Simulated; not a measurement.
Results of a calculation; reference values are marked as such.
Np, 93 electrons, occupied as [Rn] 5f4 6d1 7s2. Level of theory: scalar-relativistic Kohn-Sham, B86b exchange with PBE correlation, spin-unpolarised, spherical densities, point nucleus (a radial shooting solver on a logarithmic mesh with Libxc functionals).

Normalised radial functions P(r) = r R(r), r in bohr:

```
   r/bohr * 5p (the largest magnitude, 1.4, reaches the edge; | marks zero)
 0.001053                             *
 0.001246                             *
 0.001462                             *
 0.001729                             *
 0.002045                             *
 0.002419                             *
 0.002862                             |*
 0.003386                             |*
 0.004005                             |*
 0.004738                             |*
 0.005604                             | *
  0.00663                             | *
  0.00778                             | *
 0.009203                             |  *
  0.01089                             |   *
  0.01288                             |    *
  0.01523                             |     *
  0.01802                             |     *
  0.02132                             |      *
  0.02522                             |       *
  0.02983                             |       *
  0.03529                             |      *
  0.04174                             |     *
  0.04899                             |   *
  0.05795                             *
  0.06855                         *   |
  0.08109                     *       |
  0.09592                   *         |
   0.1135                  *          |
   0.1342                     *       |
   0.1588                          *  |
   0.1878                             |    *
   0.2222                             |           *
   0.2607                             |               *
   0.3084                             |             *
   0.3649                             |     *
   0.4316                       *     |
   0.5106            *                |
    0.604    *                        |
   0.7145  *                          |
   0.8452      *                      |
   0.9998            *                |
    1.183                   *         |
    1.399                        *    |
    1.642                           * |
    1.942                            *|
    2.297                             *
    2.718                             *
    3.215                             *
    3.803                             *
    4.499                             *
    5.322                             *
    6.295                             *
    7.447                             *
    8.739                             *
    10.34                             *
    12.23                             *
    14.47                             *
    17.11                             *
    20.24                             *
```

5p: eigenvalue -217.40 eV, 3 radial nodes at r = 0.0588, 0.168, 0.398 bohr, <r> = 0.735 bohr, 90 % of the charge inside 1.05 bohr.

Run time: the run behind this took 0.29 s (wall time) on one thread (processor not recorded).
